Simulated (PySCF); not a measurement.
Geometry:
| atom | x (Å) | y (Å) | z (Å) |
| --- | --- | --- | --- |
| W1 | 0.002 | 0.001 | -0.344 |
| N2 | 0.000 | -0.004 | 1.830 |
| C3 | -0.009 | -0.012 | 3.010 |
| S4 | -0.021 | -0.024 | 4.632 |
| C5 | -0.001 | 0.000 | -2.339 |
| O6 | -0.002 | -0.004 | -3.501 |
| C7 | 2.062 | -0.021 | -0.375 |
| O8 | 3.209 | -0.035 | -0.452 |
| C9 | -2.059 | 0.020 | -0.369 |
| O10 | -3.207 | 0.033 | -0.440 |
| C11 | 0.021 | 2.061 | -0.365 |
| O12 | 0.031 | 3.209 | -0.429 |
| C13 | -0.018 | -2.060 | -0.371 |
| O14 | -0.028 | -3.208 | -0.444 |

Total charge -1.

Geometry: PBE0-D3(BJ)/def2-SVP; GIAO shifts from PySCF 2.14, gas phase, scalar relativity only through the core potential, averaged over equivalent atoms.

At PBE0/pcSseg-1 (def2-TZVP on W) (268 basis functions, 87 s wall time on 1 thread of an Arm Neoverse V2, shared host):
```
         atoms  δ (ppm)
            N2    151.3
            C5    217.7
 C7/C9/C11/C13    213.3
            C3    150.4
            S4   -254.1
O8/O10/O12/O14    396.2
            O6    391.6
```

δ = σ(ref) − σ, references computed at the same level: 15N (σref 265.67) vs NH3; 13C (σref 184.41) vs TMS; 33S (σref 495.66) vs CS2; 17O (σref 334.56) against H2O.

**Question.** Estimate the result of repeating the calculation with B3LYP/pcSseg-1 (def2-TZVP on W).

**Answer.** 
| atoms | δ at B3LYP/pcSseg-1 (def2-TZVP on W) | change |
| --- | --- | --- |
| N2 | 152.7 | +1.4 |
| C5 | 218.4 | +0.7 |
| C7/C9/C11/C13 | 212.8 | -0.5 |
| C3 | 150.0 | -0.4 |
| S4 | -252.7 | +1.4 |
| O8/O10/O12/O14 | 396.6 | +0.4 |
| O6 | 394.3 | +2.7 |

δ = σ(ref) − σ, references computed at the same level: 15N (σ = 263.54 ppm) against NH3; 13C (σ = 179.24 ppm) vs TMS; 33S (σ = 485.41 ppm) vs CS2; 17O (σ = 334.04 ppm) against H2O.

The largest change is at O6 (oxygen bonded to C). Cost: 268 basis functions, 71 s wall time on 1 thread of an Arm Neoverse V2, shared host. The order of the carbon signals is the same at both levels.

W is described by an effective core potential, so it has no shielding of its own here; spin–orbit effects on the atoms bonded to it, which can be large, are absent, and the values of these neighbours are rough. Unscaled 17O shifts of doubly bonded oxygen tend to come out too high, by tens of ppm or more. Experimental scales use liquid or dissolved standards, which lie at an offset from isolated NH3 (liquid NH3: subtract about 20 ppm) and H2O (liquid H2O: subtract about 36 ppm). Unscaled 15N shifts of sp2 nitrogen come out 20 to 40 ppm too high even then.
